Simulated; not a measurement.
Species: Ho4+. Configuration: [Kr] 4d10 4f9 5s1.75 5p6 6s0.25 (fractional occupations, a model configuration).

All-electron calculation, scalar-relativistic Kohn-Sham, PBEsol, spin-unpolarised, spherical densities, finite nucleus; Fermi nuclear charge, rms radius 5.2022 fm. Program: a radial shooting solver on a logarithmic mesh with Libxc functionals.

Energy parts (hartree):
total: -12607.1869
kinetic: 13631.4470
electron-nucleus: -30770.0273
Hartree: 4795.4919
exchange-correlation: -264.0985

Orbitals (lengths in bohr, moments of r in powers of bohr):
orbital  occ.  eigenvalue (hartree)      <r^4>
1s          2             -2040.369  9.265e-07
2s          2             -343.0617  0.0001449
2p          6             -304.2356  0.0001096
3s          2             -78.29133   0.005506
3p          6             -66.42377   0.005801
3d         10             -51.34350   0.004568
4s          2             -17.14105     0.1330
4p          6             -13.22269     0.1746
4d         10              -7.92464     0.2672
4f          9              -2.11621      1.133
5s       1.75              -3.63476      4.034
5p          6              -2.64277      7.125
5d          0              -1.43473      24.72
5f          0              -0.62138      313.8
6s       0.25              -1.23896      96.90
6p          0              -0.98219      177.9

The highest occupied level is 6s at -33.714 eV. The configuration is held as typed, so some empty levels lie below it. The electron density at the nucleus is 8.461e+05 e/bohr^3 (large components only).

Timing: the calculation behind this took 0.2 s (wall time) on one thread of Arm Neoverse N1. The host was shared with other jobs.
